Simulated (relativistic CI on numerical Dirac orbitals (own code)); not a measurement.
# Electric-dipole transitions in Og⁶¹⁺

These numbers are calculated, not measured: Dirac-Coulomb-Breit CI, KLI orbitals optimised for each configuration, QED by a radiative potential, unscaled Slater integrals (own radial code, finite nucleus).

CI space (outside the closed core [Ar] 3d10): 4s²4p⁶4d¹⁰4f¹¹, 4s²4p⁶4d⁹4f¹², 4s²4p⁶4d⁸4f¹³, 4s²4p⁶4d¹⁰4f¹⁰5s, 4s²4p⁶4d¹⁰4f⁹5s², 4s²4p⁵4d¹⁰4f¹², 4s²4p⁶4d¹⁰4f¹⁰5p, 4s²4p⁶4d⁹4f¹⁰5s², 4s²4p⁴4d¹⁰4f¹³, 4s4p⁶4d¹⁰4f¹², 4s²4p⁵4d⁹4f¹³, 4p⁶4d¹⁰4f¹³, 4s4p⁶4d⁹4f¹³, 4s4p⁵4d¹⁰4f¹³, 4s4p⁶4d¹⁰4f¹¹5s, 4p⁶4d¹⁰4f¹²5s. Levels of other configurations are missing.

```csv
λ vac (Å),Lower,Upper,A (s⁻¹),gf,Branching (%)
20.860,4s²4p⁶4d¹⁰4f¹¹ ⁴I°15/2 [1],4s²4p⁶4d⁹4f¹² ⁴H13/2 [87],9.48e+12,8.66e+00,95.3
20.927,4s²4p⁶4d¹⁰4f¹¹ ²P°3/2 [4],4s²4p⁶4d⁹4f¹² ²P3/2 [110],1.90e+12,4.99e-01,27.3
20.937,4s²4p⁶4d¹⁰4f¹¹ ⁴I°13/2 [7],4s²4p⁶4d⁹4f¹² ²I13/2 [168],9.49e+11,8.74e-01,13.4
20.942,4s²4p⁶4d¹⁰4f¹¹ ²H°11/2 [3],4s²4p⁶4d⁹4f¹² ²G9/2 [104],7.28e+12,4.79e+00,87.1
21.012,4s²4p⁶4d¹⁰4f¹¹ ²D°5/2 [5],4s²4p⁶4d⁹4f¹² ²D5/2 [119],1.09e+12,4.34e-01,13.6
21.107,4s²4p⁶4d¹⁰4f¹¹ ²H°9/2 [8],4s²4p⁶4d⁹4f¹² ²G7/2 [176],3.19e+12,1.70e+00,48.6
21.114,4s²4p⁶4d¹⁰4f¹¹ ²K°15/2 [11],4s²4p⁶4d⁹4f¹² ²K15/2 [184],8.74e+11,9.35e-01,14.9
21.155,4s²4p⁶4d¹⁰4f¹¹ ⁴I°13/2 [7],4s²4p⁶4d⁹4f¹² ⁴H11/2 [159],5.15e+12,4.15e+00,73.8
21.155,4s²4p⁶4d¹⁰4f¹¹ ⁴G°9/2 [13],4s²4p⁶4d⁹4f¹² ⁴F7/2 [195],4.47e+12,2.40e+00,67.5
21.180,4s²4p⁶4d¹⁰4f¹¹ ²H°11/2 [9],4s²4p⁶4d⁹4f¹² ⁴F9/2 [175],5.13e+12,3.45e+00,70.9
21.186,4s²4p⁶4d¹⁰4f¹¹ ²G°9/2 [2],4s²4p⁶4d⁹4f¹² ²F7/2 [79],6.42e+12,3.46e+00,92.0
21.189,4s²4p⁶4d¹⁰4f¹¹ ²F°7/2 [6],4s²4p⁶4d⁹4f¹² ²D5/2 [119],6.43e+12,2.60e+00,79.9
21.190,4s²4p⁶4d¹⁰4f¹¹ ⁴F°7/2 [10],4s²4p⁶4d⁹4f¹² ²G7/2 [176],1.25e+12,6.72e-01,19.0
21.225,4s²4p⁶4d¹⁰4f¹¹ ⁴F°7/2 [10],4s²4p⁶4d⁹4f¹² ²F5/2 [171],3.21e+12,1.30e+00,54.4
21.240,4s²4p⁶4d¹⁰4f¹¹ ²D°5/2 [5],4s²4p⁶4d⁹4f¹² ²P3/2 [110],5.02e+12,1.36e+00,72.0
21.263,4s²4p⁶4d¹⁰4f¹¹ ²K°15/2 [11],4s²4p⁶4d⁹4f¹² ²I13/2 [168],5.49e+12,5.21e+00,77.4
21.308,4s²4p⁶4d¹⁰4f¹¹ ²H°9/2 [8],4s²4p⁶4d⁹4f¹² ²H9/2 [161],9.56e+11,6.51e-01,21.2
21.337,4s²4p⁶4d¹⁰4f¹¹ ²D°5/2 [14],4s²4p⁶4d⁹4f¹² ²P3/2 [177],3.95e+12,1.08e+00,65.8
21.351,4s²4p⁶4d¹⁰4f¹¹ ²I°13/2 [16],4s²4p⁶4d⁹4f¹² ²I11/2 [186],3.39e+12,2.78e+00,59.8
21.389,4s²4p⁶4d¹⁰4f¹¹ ²D°5/2 [5],4s²4p⁶4d⁹4f¹² ²F7/2 [99],9.76e+11,5.36e-01,21.9
21.443,4s²4p⁶4d¹⁰4f¹¹ ²H°11/2 [9],4s²4p⁶4d⁹4f¹² ⁴H11/2 [159],1.19e+12,9.84e-01,17.1
21.456,4s²4p⁶4d¹⁰4f¹¹ ²L°17/2 [18],4s²4p⁶4d⁹4f¹² ²K15/2 [184],4.63e+12,5.11e+00,79.0
21.479,4s²4p⁶4d¹⁰4f¹¹ ²D°5/2 [5],4s²4p⁶4d⁹4f¹² ²D5/2 [92],1.20e+12,4.99e-01,79.8
21.481,4s²4p⁶4d¹⁰4f¹¹ ²G°9/2 [2],4s²4p⁶4d⁹4f¹² ²G9/2 [69],4.84e+12,3.35e+00,90.0
21.488,4s²4p⁶4d¹⁰4f¹¹ ²F°7/2 [6],4s²4p⁶4d⁹4f¹² ²G9/2 [104],9.83e+11,6.80e-01,11.8
21.573,4s²4p⁶4d¹⁰4f¹¹ ²F°7/2 [6],4s²4p⁶4d⁹4f¹² ²F7/2 [99],3.41e+12,1.90e+00,76.7
21.660,4s²4p⁶4d¹⁰4f¹¹ ²P°3/2 [4],4s²4p⁶4d⁹4f¹² ²P3/2 [68],3.34e+12,9.40e-01,69.4
21.803,4s²4p⁶4d¹⁰4f¹¹ ²H°11/2 [3],4s²4p⁶4d⁹4f¹² ²H11/2 [64],3.87e+12,3.31e+00,94.6
21.811,4s²4p⁶4d¹⁰4f¹¹ ²P°3/2 [4],4s²4p⁶4d⁹4f¹² ²P1/2 [65],3.19e+12,4.54e-01,97.3
21.849,4s²4p⁶4d¹⁰4f¹¹ ⁴S°3/2 [12],4s²4p⁶4d⁹4f¹² ⁴P3/2 [144],2.47e+12,7.07e-01,73.7
21.853,4s²4p⁶4d¹⁰4f¹¹ ⁴I°15/2 [1],4s²4p⁶4d⁹4f¹² ⁴I15/2 [60],3.17e+12,3.63e+00,97.1
21.898,4s²4p⁶4d¹⁰4f¹¹ ²L°17/2 [18],4s²4p⁶4d⁹4f¹² ²L17/2 [154],1.26e+12,1.63e+00,94.3
22.014,4s²4p⁶4d¹⁰4f¹¹ ⁴G°9/2 [13],4s²4p⁶4d⁹4f¹² ⁴F9/2 [143],1.17e+12,8.50e-01,70.2
22.029,4s²4p⁶4d¹⁰4f¹¹ ⁴I°13/2 [7],4s²4p⁶4d⁹4f¹² ²I13/2 [129],1.12e+12,1.14e+00,78.0
22.041,4s²4p⁶4d¹⁰4f¹¹ ²I°13/2 [16],4s²4p⁶4d⁹4f¹² ²I13/2 [148],2.40e+12,2.45e+00,77.8
22.076,4s²4p⁶4d¹⁰4f¹¹ ²H°9/2 [22],4s²4p⁶4d⁹4f¹² ²H9/2 [161],1.82e+12,1.33e+00,40.3
22.101,4s²4p⁶4d¹⁰4f¹¹ ²H°9/2 [8],4s²4p⁶4d⁹4f¹² ⁴G9/2 [132],1.65e+12,1.21e+00,65.0
22.213,4s²4p⁶4d¹⁰4f¹¹ ²H°11/2 [9],4s²4p⁶4d⁹4f¹² ⁴H11/2 [131],6.82e+11,6.05e-01,56.8
22.309,4s²4p⁶4d¹⁰4f¹¹ ²P°3/2 [4],4s²4p⁶4d⁹4f¹² ²D5/2 [59],1.76e+12,7.86e-01,90.6
22.310,4s²4p⁶4d¹⁰4f¹¹ ²I°11/2 [17],4s²4p⁶4d⁹4f¹² ²I11/2 [137],1.23e+12,1.10e+00,52.1
22.322,4s²4p⁶4d¹⁰4f¹¹ ²K°15/2 [11],4s²4p⁶4d⁹4f¹² ⁴K15/2 [130],7.77e+11,9.28e-01,75.6
22.389,4s²4p⁶4d¹⁰4f¹¹ ²D°5/2 [5],4s²4p⁶4d⁹4f¹² ²F7/2 [62],1.36e+12,8.18e-01,94.1
22.489,4s²4p⁶4d¹⁰4f¹¹ ²G°9/2 [2],4s²4p⁶4d⁹4f¹² ⁴G11/2 [55],7.74e+11,7.04e-01,82.3
22.501,4s²4p⁶4d¹⁰4f¹¹ ²H°11/2 [3],4s²4p⁶4d⁹4f¹² ⁴H13/2 [58],3.46e+11,3.67e-01,74.2
22.647,4s²4p⁶4d¹⁰4f¹¹ ²F°7/2 [6],4s²4p⁶4d⁹4f¹² ²G9/2 [61],6.42e+11,4.93e-01,76.9
```

Terms are leading LS components. Brackets give the number of a level in order of energy, since labels repeat. The list gives strong lines, with weight on those to low levels, without lines whose two gauges differ by over a factor of 2.5, among the lowest 200 of 2710 levels, so that lines to higher ones, which can be the strongest, are missing. Levels whose partners in the same complex of configurations lie outside the list can be far off, and so can their lines. Rates are taken at the computed energies, electric ones in the length gauge.

At this charge energies of transitions that change n are usually good to better than 1 %, and those within a shell (Δn = 0) to a few per cent.

LS names give the leading component of a level, which can be under half, so a name can repeat, a term be missing and a line seem to break the LS rules.

Run time: the calculation behind this took 2 s on one thread (processor not recorded).
